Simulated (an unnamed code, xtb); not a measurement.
One start, two levels: Cl4HSi2 (intended: SMILES Cl[Si](Cl)[SiH](Cl)Cl), positions of Si4 and Cl5 exchanged.

```xyz
7

Cl     1.4118     0.9412    -2.2544
Si     0.2386     1.2286    -0.6139
Cl    -1.5241     1.9734    -1.3101
Si     1.7479    -1.0830     1.4948
Cl    -0.0294    -0.7232     0.5974
Cl    -1.4016    -0.3144     2.0298
H     -0.4432    -2.0227     0.0565
```
Charge 0, spin multiplicity 2.

With GFN2-xTB in xtb 6.7.1 the first stationary point (very flat minimum (lowest mode 16 cm⁻¹; its symmetry is not resolved)) lies 7.55 eV below the start; it ends as a complex of Cl3Si2 + ClH (closest contact Cl6···H7 2.2 Å); point group C1.

Problem. What does PBE0/def2-TZVP, unrestricted as run in the unnamed code give from the same start?

Solution. The same connectivity: the first stationary point (very flat minimum (lowest mode 18 cm⁻¹; its symmetry is not resolved)) lies 8.25 eV below the start; it ends as a complex of Cl3Si2 + ClH (closest contact Cl6···H7 2.5 Å); point group C1.
Bond lengths (Å): Cl1–Si2 2.038, Si2–Cl3 2.033, Si2–Si4 2.321, Si4–Cl6 2.125, Cl5–H7 1.286; angles (°): Cl1–Si2–Cl3 108.6, Cl1–Si2–Si4 120.2, Cl3–Si2–Si4 130.9, Si2–Si4–Cl6 94.0; closest contact between the pieces: Cl6···H7 2.50. Which piece holds the spin is not read from the run. Distances between the pieces and their soft modes are only loosely converged.
GFN2-xTB: This xTB method has no spin polarisation; the multiplicity only sets the occupations.
PBE0: Another start of this set ends 2.32 eV lower at this level (the intended structure, SMILES Cl[Si](Cl)[SiH](Cl)Cl; Cs).
PBE0: <S²> = 0.76. Bonds are judged by distance (1.2 times the sum of covalent radii, 1.32 for bridging hydrogen, 1.5 where pieces are held stiffly; atoms across a flat four-ring of two O, N, S or halogen bridges, and doubly bridged s-block atoms, are not joined).
